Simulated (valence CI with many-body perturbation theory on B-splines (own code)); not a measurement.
Values are calculated unless marked as measured or tabulated.
Fe XX: what the settings do

Level of theory: configuration interaction combined with many-body perturbation theory (CI+MBPT): five valence electrons over a frozen Dirac-Fock core [He], a basis of 6 s, 6 p, 5 d, 3 f, 1 g functions for each j, with the one-electron correlation potential Σ1 (screened to all orders), the two-electron term Σ2, the three-electron term Σ3, Breit, model QED; selected single and double excitations, second order for the rest, scaled by the run's own slope (own B-spline code, finite nucleus).

No measured levels were compared; by estimate levels of excited configurations hold to 0.05 to 0.15 % of their energy, terms of the ground configuration to about 0.5 %. Among the levels kept, up to 3700 cm⁻¹ of a level comes from second order outside the variational space, and about a tenth of that is noise between levels of different J, which matters for small intervals.

The reference run has the lowest level 2s²2p³ ⁴S°_3/2 and an ionisation energy of 1573.07 eV. Its largest variational space holds 12614 state functions.

Changed runs:
A. scale of Σ1 1 → 0
B. highest l in the core sums 6 → 7; natural orbitals for correlation on → off
C. correlating orbitals by l 3 3 3 2 1 → 4 4 3 0 0; box radius (bohr) 2.9184 → 9.1
D. Davidson iteration limit 60 → 1 (bad on purpose)

Excitation energies of the reference run in cm⁻¹, and shifts in cm⁻¹:

```
                 Level  Reference      A      B      C      D
        2s²2p³ ²D°_3/2     139101    -29  +2633  +1539   +814
        2s²2p³ ²D°_5/2     176610    -85  +2970  +1769  +1553
        2s²2p³ ²P°_1/2     260960    -66  +2477  +1368  +1979
        2s²2p³ ²P°_3/2     323888   -177  +2418  +1381  +1149
          2s2p⁴ ⁴P_5/2     752941  +1238  +1204   +194  +1688
          2s2p⁴ ⁴P_3/2     820828  +1156  +1148   +186  +2094
          2s2p⁴ ⁴P_1/2     842727  +1146  +1353   +216  -1107
          2s2p⁴ ²D_3/2    1043420  +1174  +6582  +1957  +3455
          2s2p⁴ ²D_5/2    1059180  +1137  +6324  +1915  +2649
          2s2p⁴ ²S_1/2    1196480  +1157  +7537  +1579   +773
          2s2p⁴ ²P_3/2    1243670  +1171  +8920  +2380  +3924
          2s2p⁴ ²P_1/2    1341270  +1040  +8522  +2139   +708
Ionisation energy (eV)    1573.07  -0.26  -0.43  -0.18  -0.74
```

Run D: The Davidson iterations stopped at their limit.

Cost: 4 timed runs behind this (1 unconverged or failed) lasted 12 to 19 s of wall time each, on one thread of Intel Xeon 6975P-C (Granite Rapids). The hosts were shared with other jobs, which can slow a run.
